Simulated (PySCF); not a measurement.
All of these have the formula C6H9NSi. Method used: PySCF, TDDFT PBE0/def2-SVPD, vertical, gas phase, core orbitals frozen in the response. Geometries: GFN2-xTB; one conformer of each isolated species. Triplets are in the Tamm–Dancoff approximation.

A. `N#C[C@]1([C@H]2C[C@@H]12)C[SiH3]`
B. `C1=CN([C@H]2C[SiH2]2)C=C1`
C. `C1=C[SiH2]N(C2=CC2)C1`
D. `[SiH3]CC1=CC=CC=N1`

Lowest singlet levels (six at most, fewer where fewer were computed) with oscillator strengths:

1. 4.89 eV (f 0.005); 5.19 eV (f 0.002); 5.35 eV (f 0.074); 6.03 eV (f 0.195); 6.66 eV (f 0.007); 6.91 eV (f 0.035); T1 4.16 eV
2. 4.40 eV (f 0.018); 4.87 eV (f 0.001); 5.21 eV (f 0.004); 5.88 eV (f 0.234); 5.98 eV (f 0.011); 6.07 eV (f 0.003); T1 4.02 eV
3. 4.97 eV (f 0.014); 5.11 eV (f 0.176); 5.65 eV (f 0.001); 5.70 eV (f 0.009); 5.98 eV (f 0.005); 5.99 eV (f 0.001); T1 4.18 eV
4. 7.29 eV (f 0.002); 7.37 eV (f 0.006); 7.45 eV (f 0.004); 7.55 eV (f 0.013); 7.71 eV (f 0.025); 7.77 eV (f 0.078); T1 6.19 eV

Question: Which spectrum belongs to which structure?

Answer: 1 = D, 2 = C, 3 = B, 4 = A.
- A: S1 at 7.29 eV, HOMO→LUMO+1 (28%), HOMO-1→LUMO (27%), HOMO-1→LUMO+2 (12%); Löwdin shares by element: HOMO carbon 80% or more (atoms not listed hold the other 20%); LUMO silicon 27%, hydrogen 18% or more, carbon 13% or more (atoms not listed hold the other 43%); HOMO -8.16 and LUMO 0.29 eV.
- B: S1 at 4.97 eV, HOMO→LUMO (91%), HOMO-1→LUMO (8%); Löwdin shares by element: HOMO carbon 83% or more (atoms not listed hold the other 17%); LUMO silicon 37%, hydrogen 21% or more, carbon 11% or more (atoms not listed hold the other 31%); HOMO -6.04 and LUMO -0.22 eV.
- C: S1 at 4.40 eV, HOMO→LUMO (99%); Löwdin shares by element: HOMO carbon 58% or more, nitrogen 21% (atoms not listed hold the other 21%); LUMO carbon 72% or more, silicon 10% (atoms not listed hold the other 19%); HOMO -5.68 and LUMO -0.36 eV; point group Cs.
- D: S1 at 4.89 eV, HOMO-1→LUMO (89%), HOMO→LUMO (10%); Löwdin shares by element: HOMO carbon 62% or more (atoms not listed hold the other 38%); LUMO carbon 48% or more, nitrogen 21% (atoms not listed hold the other 30%); HOMO -7.15 and LUMO -0.77 eV.
B and D have S1 within 0.09 eV of each other; their strongest listed levels stand at 5.11 eV (f 0.176) and 6.03 eV (f 0.195).

Cost: 4 timed runs behind this (TDDFT PBE0/def2-SVPD; inputs of 17 atoms) took 34 s to 1.7 min of wall time each, on one thread of various Arm Neoverse and Intel Xeon processors (where recorded). Some hosts were shared, so the times are rough.
